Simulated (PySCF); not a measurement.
Compound: C₄H₉FOSi.
Structure used (PBE0-D3(BJ)/def2-SVP), in Å, numbered top down from 1:
```
atom  x, y, z in Å
F1     2.9716   -0.4847    0.6933
C2     2.2527   -0.3759   -0.4848
Si3    0.7650    0.7585   -0.1923
C4    -0.6228   -0.0132    0.8208
C5    -1.5319   -0.5334   -0.3052
C6    -1.4571    0.4636   -1.4645
O7    -0.1147    0.8865   -1.6220
H8     1.9236   -1.3814   -0.8031
H9     2.9130    0.0152   -1.2794
H10    1.2569    2.0795    0.2947
H11   -0.3062   -0.8021    1.5184
H12   -1.1302    0.7667    1.4135
H13   -2.5734   -0.6829    0.0225
H14   -1.1628   -1.5132   -0.6535
H15   -2.1026    1.3399   -1.2609
H16   -1.8034    0.0153   -2.4097
```

Computed with PySCF at PBE0/pcSseg-1 and CAM-B3LYP/def2-SVPD, non-relativistic, on one gas-phase PBE0-D3(BJ)/def2-SVP geometry that isn't relaxed in the solvent. The solvent is an IEF-PCM continuum (van der Waals radii × 1.2). Only the electrostatic response of the medium enters.

Gas phase at PBE0/pcSseg-1: HOMO -7.77 eV, LUMO 0.60 eV, dipole 2.05 D.

Question: What does the continuum do to the energy, the frontier levels and the dipole at PBE0/pcSseg-1 in chloroform?

Answer: 
```json
{"solvent": "chloroform", "ε": "4.711", "E(solvent) − E(gas) (kcal/mol)": "-3.22", "polarisation term (kcal/mol)": "-3.48", "distortion of the solute (kcal/mol)": "0.26", "HOMO (eV)": "-7.71", "LUMO (eV)": "0.64", "dipole (D)": "2.40"}
```

The first energy column is the sum of the next two and covers electrostatics alone.

Question: Which radius a makes the point-dipole formula ΔE = −[(ε − 1)/(2ε + 1)]·μ²/a³ give the value in chloroform, with the gas-phase dipole?

Answer: μ = 0.808 au and |ΔE| = 0.00513 Eh give a = 1.89 Å; the farthest nucleus lies 3.24 Å from the centroid of the nuclei, so such a sphere wouldn't even hold the nuclei. The formula assumes a rigid point dipole at the centre of a sphere.

Question: Give the dipole vector in the frame of the coordinates (D, pointing from negative to positive charge), gas and chloroform.

Answer: Gas (-1.90, -0.75, -0.22), solvent (-2.20, -0.94, -0.22). Its length changes by +17 % and its direction by 2°.

Question: Which Hirshfeld charges (PBE0/pcSseg-1) respond most in chloroform (means over atoms taken as equivalent)?

Answer: 
```json
{"atoms": "F1", "environment": "alkyl fluorine", "gas (e)": "-0.128", "solvent (e)": "-0.139", "change": "-0.011"}
{"atoms": "O7", "environment": "silyl ether oxygen", "gas (e)": "-0.246", "solvent (e)": "-0.257", "change": "-0.011"}
{"atoms": "H8", "environment": "methylene hydrogen", "gas (e)": "+0.044", "solvent (e)": "+0.050", "change": "+0.006"}
{"atoms": "H9", "environment": "methylene hydrogen", "gas (e)": "+0.048", "solvent (e)": "+0.052", "change": "+0.004"}
{"atoms": "H13", "environment": "methylene hydrogen", "gas (e)": "+0.045", "solvent (e)": "+0.048", "change": "+0.003"}
{"atoms": "H14", "environment": "methylene hydrogen", "gas (e)": "+0.039", "solvent (e)": "+0.042", "change": "+0.003"}
```

Question: Which Mayer bond orders change most in chloroform?

Answer: 
```csv
bond,length (Å),gas,solvent,change
F1–C2,1.384,0.840,0.824,-0.016
C6–O7,1.416,0.898,0.887,-0.011
Si3–C4,1.884,0.917,0.926,+0.009
O7–Si3,1.684,0.954,0.948,-0.006
C5–C6,1.531,1.031,1.035,+0.004
C2–Si3,1.894,0.900,0.902,+0.002
C2–H9,1.105,0.944,0.942,-0.002
Si3–H10,1.491,0.930,0.928,-0.002
```

Question: How do the nuclear quadrupole coupling constants eQVzz/h respond in chloroform?

Answer: 
```tsv
nucleus	Q (barn)	gas (MHz)	solvent (MHz)	η gas	η solvent
17O at O7	-0.0256	-10.19	-10.07	0.46	0.46
```

Gas phase at CAM-B3LYP/def2-SVPD: HOMO -9.26 eV, LUMO 1.15 eV, dipole 2.06 D.

Question: What does the continuum do to the energy, the frontier levels and the dipole at CAM-B3LYP/def2-SVPD in chloroform?

Answer: 
| solvent | ε | E(solvent) − E(gas) (kcal/mol) | polarisation term (kcal/mol) | distortion of the solute (kcal/mol) | HOMO (eV) | LUMO (eV) | dipole (D) |
| --- | --- | --- | --- | --- | --- | --- | --- |
| chloroform | 4.711 | -3.28 | -3.61 | 0.33 | -9.18 | 1.23 | 2.46 |

The atom shares or the degeneracy of the LUMO differ from the gas phase in chloroform, so that column needn't follow one orbital.

Question: How does the static polarisability (CAM-B3LYP/def2-SVPD, frozen core, with the continuum's full static response) change?

Answer: 
```json
{"medium": "gas", "isotropic (au)": "74.3", "principal values (au)": "69.0, 70.0, 83.8", "⟨r²⟩ of the electrons (bohr²)": "1011.1"}
{"medium": "chloroform", "isotropic (au)": "90.6", "principal values (au)": "85.4, 86.5, 99.9", "⟨r²⟩ of the electrons (bohr²)": "1011.1"}
```

The isotropic value in chloroform is 1.22 times the gas-phase one; no cavity-field correction is applied. ⟨r²⟩ is taken about the centre of nuclear charge.

Wall times with 16 atoms in the input: PBE0/pcSseg-1 NMR shielding (2 runs), 35 to 46 s each; TDDFT CAM-B3LYP/def2-SVPD (2 runs), 57 s to 6.3 min each. They ran on one thread of AMD EPYC 7R43. This isn't a like-for-like benchmark. The hosts were shared with other jobs.
